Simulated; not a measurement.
Values are calculated unless marked as measured or tabulated.
Bk IV, 94 electrons, occupied as [Rn] 5f5 6d2 7s0.5 7p0.5 (fractional occupations, a model configuration).

Level of theory: scalar-relativistic Kohn-Sham, PBE, spin-polarised, spherical densities, point nucleus; open shells are filled with parallel spins first (spin-orbit coupling, left out, can overturn this in heavy ions) (a radial shooting solver on a logarithmic mesh with Libxc functionals).

Energy parts (hartree):
total: -32074.4655
kinetic: 38745.8488
electron-nucleus: -81974.4516
Hartree: 11672.4147
exchange-correlation: -518.2775

Orbitals (lengths in bohr, moments of r in powers of bohr; r(max) is where P^2 peaks; r(90%) holds 90 % of the orbital's charge):
1s up: occ. 1; eigenvalue (hartree) -4866.399; <1/r> 136.1; r(90%) 0.0234; <r> 0.01257; r(max) 0.007334
1s down: occ. 1; eigenvalue (hartree) -4866.398; <1/r> 136.1; r(90%) 0.0234; <r> 0.01257; r(max) 0.007334
2s up: occ. 1; eigenvalue (hartree) -930.2653; <1/r> 32.08; r(90%) 0.0827; <r> 0.05275; r(max) 0.04435
2s down: occ. 1; eigenvalue (hartree) -930.2622; <1/r> 32.08; r(90%) 0.0827; <r> 0.05275; r(max) 0.04435
2p up: occ. 3; eigenvalue (hartree) -756.6439; <1/r> 25.86; r(90%) 0.0819; <r> 0.05000; r(max) 0.03857
2p down: occ. 3; eigenvalue (hartree) -756.6409; <1/r> 25.86; r(90%) 0.0819; <r> 0.05000; r(max) 0.03857
3s up: occ. 1; eigenvalue (hartree) -240.2377; <1/r> 11.75; r(90%) 0.200; <r> 0.1363; r(max) 0.1260
3s down: occ. 1; eigenvalue (hartree) -240.2094; <1/r> 11.75; r(90%) 0.200; <r> 0.1363; r(max) 0.1260
3p up: occ. 3; eigenvalue (hartree) -192.6948; <1/r> 10.02; r(90%) 0.212; <r> 0.1420; r(max) 0.1303
3p down: occ. 3; eigenvalue (hartree) -192.6647; <1/r> 10.02; r(90%) 0.212; <r> 0.1419; r(max) 0.1303
3d up: occ. 5; eigenvalue (hartree) -155.0730; <1/r> 9.235; r(90%) 0.200; <r> 0.1295; r(max) 0.1068
3d down: occ. 5; eigenvalue (hartree) -155.0485; <1/r> 9.236; r(90%) 0.200; <r> 0.1295; r(max) 0.1068
4s up: occ. 1; eigenvalue (hartree) -64.45644; <1/r> 5.142; r(90%) 0.419; <r> 0.2935; r(max) 0.2799
4s down: occ. 1; eigenvalue (hartree) -64.43701; <1/r> 5.141; r(90%) 0.419; <r> 0.2935; r(max) 0.2799
4p up: occ. 3; eigenvalue (hartree) -48.97418; <1/r> 4.449; r(90%) 0.460; <r> 0.3188; r(max) 0.3021
4p down: occ. 3; eigenvalue (hartree) -48.95791; <1/r> 4.448; r(90%) 0.460; <r> 0.3188; r(max) 0.3021
4d up: occ. 5; eigenvalue (hartree) -34.65907; <1/r> 4.016; r(90%) 0.487; <r> 0.3298; r(max) 0.3046
4d down: occ. 5; eigenvalue (hartree) -34.64067; <1/r> 4.016; r(90%) 0.487; <r> 0.3297; r(max) 0.3047
4f up: occ. 7; eigenvalue (hartree) -19.91921; <1/r> 3.678; r(90%) 0.495; <r> 0.3213; r(max) 0.2618
4f down: occ. 7; eigenvalue (hartree) -19.89076; <1/r> 3.679; r(90%) 0.494; <r> 0.3212; r(max) 0.2619
5s up: occ. 1; eigenvalue (hartree) -16.08652; <1/r> 2.360; r(90%) 0.845; <r> 0.6000; r(max) 0.5737
5s down: occ. 1; eigenvalue (hartree) -15.99482; <1/r> 2.367; r(90%) 0.843; <r> 0.5988; r(max) 0.5729
5p up: occ. 3; eigenvalue (hartree) -11.17358; <1/r> 2.020; r(90%) 0.961; <r> 0.6774; r(max) 0.6404
5p down: occ. 3; eigenvalue (hartree) -11.05760; <1/r> 2.026; r(90%) 0.958; <r> 0.6757; r(max) 0.6392
5d up: occ. 5; eigenvalue (hartree) -6.32486; <1/r> 1.703; r(90%) 1.13; <r> 0.7801; r(max) 0.7150
5d down: occ. 5; eigenvalue (hartree) -6.18975; <1/r> 1.709; r(90%) 1.13; <r> 0.7782; r(max) 0.7131
5f up: occ. 5; eigenvalue (hartree) -1.82735; <1/r> 1.231; r(90%) 1.63; <r> 1.058; r(max) 0.8653
5f down: occ. 0; eigenvalue (hartree) -1.68358; <1/r> 1.229; r(90%) 1.64; <r> 1.062; r(max) 0.8627
6s up: occ. 1; eigenvalue (hartree) -3.59260; <1/r> 1.051; r(90%) 1.79; <r> 1.268; r(max) 1.182
6s down: occ. 1; eigenvalue (hartree) -3.45754; <1/r> 1.046; r(90%) 1.79; <r> 1.272; r(max) 1.184
6p up: occ. 3; eigenvalue (hartree) -2.30577; <1/r> 0.8489; r(90%) 2.18; <r> 1.532; r(max) 1.398
6p down: occ. 3; eigenvalue (hartree) -2.18516; <1/r> 0.8433; r(90%) 2.19; <r> 1.540; r(max) 1.402
6d up: occ. 2; eigenvalue (hartree) -1.13497; <1/r> 0.6054; r(90%) 3.06; <r> 2.101; r(max) 1.831
6d down: occ. 0; eigenvalue (hartree) -1.03254; <1/r> 0.5969; r(90%) 3.11; <r> 2.129; r(max) 1.841
7s up: occ. 0.5; eigenvalue (hartree) -1.05027; <1/r> 0.4559; r(90%) 3.93; <r> 2.797; r(max) 2.601
7s down: occ. 0; eigenvalue (hartree) -0.96146; <1/r> 0.4496; r(90%) 3.96; <r> 2.828; r(max) 2.636
7p up: occ. 0.5; eigenvalue (hartree) -0.74900; <1/r> 0.3652; r(90%) 4.88; <r> 3.467; r(max) 3.223

The highest occupied level is 7p up at -20.381 eV. The configuration is held as typed, so some empty levels lie below it. Spin moment in Bohr magnetons: 8.

Time and hardware: the calculation behind this needed 0.44 s of wall time on one thread (processor not recorded).
